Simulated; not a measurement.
Ligand exchange: C3H8O + Ga(NH2)3 → C2H7NO + Ga(CH3)(NH2)2

Gas-phase species: C3H8O (1-propanol) `CCCO`, singlet; Ga(NH2)3, singlet; C2H7NO (ethanolamine) `NCCO`, singlet; Ga(CH3)(NH2)2, singlet. The partners trade CH3 for NH2: C–CH3 and Ga–NH2 bonds give way to C–NH2 and Ga–CH3.

Shapes, held fixed at every level: PBE0-D4/def2-TZVP. Flexible molecules stand in one conformer, not always the lowest. Programs: an electronic-structure code. Electronic energies: no zero-point or thermal term.

```json
{"level": "SPW92/def2-TZVPP", "kind": "LDA", "ΔE (kJ/mol)": "+52.6", "less CCSD(T)/def2-TZVPP": "-10.3"}
{"level": "PBE-D4/def2-TZVPP", "kind": "GGA", "ΔE (kJ/mol)": "+55.1", "less CCSD(T)/def2-TZVPP": "-7.8"}
{"level": "B3LYP-D4/def2-TZVPP", "kind": "global hybrid", "ΔE (kJ/mol)": "+59.1", "less CCSD(T)/def2-TZVPP": "-3.8"}
{"level": "r2SCAN0-D4/def2-TZVPP", "kind": "global hybrid", "ΔE (kJ/mol)": "+61.6", "less CCSD(T)/def2-TZVPP": "-1.3"}
{"level": "wB97M-V/def2-TZVPP", "kind": "range-separated hybrid", "ΔE (kJ/mol)": "+58.5", "less CCSD(T)/def2-TZVPP": "-4.4"}
{"level": "MP2/def2-SVP", "kind": "perturbation theory", "ΔE (kJ/mol)": "+65.0", "less CCSD(T)/def2-TZVPP": "+2.1"}
{"level": "CCSD/def2-SVP", "kind": "coupled cluster or CI", "ΔE (kJ/mol)": "+61.9", "less CCSD(T)/def2-TZVPP": "-1.0"}
{"level": "CCSD(T)/def2-TZVPP", "kind": "coupled cluster or CI", "ΔE (kJ/mol)": "+62.9", "less CCSD(T)/def2-TZVPP": "0.0"}
```

The highest level, CCSD(T)/def2-TZVPP, gives ΔE = +62.9 kJ/mol; the levels span +52.6 to +65.0. The column of differences is taken from that level and isn't an error. No measured value is set beside it here. Relativity is left out for Ga. Outer-core shells of Ga are correlated, in sets that cover them unevenly.

Cost: 31 timed runs behind this (inputs of 10 to 12 atoms) took 0.9 s to 4.9 min of wall time each (median 6 s), on 2 to 4 threads (processor not recorded), plus one NVIDIA H100 GPU for one of the runs. Among them: PBE-D4/def2-TZVPP single point (4 runs), 1.4 to 7.5 s each on 2 to 4 threads; PBE0-D4/def2-TZVP vibrational analysis (3 runs), 81 s to 4.9 min each on 2 to 4 threads. The times give a sense of scale, and aren't a controlled comparison. Some GPUs were shared, and the program was a development build.
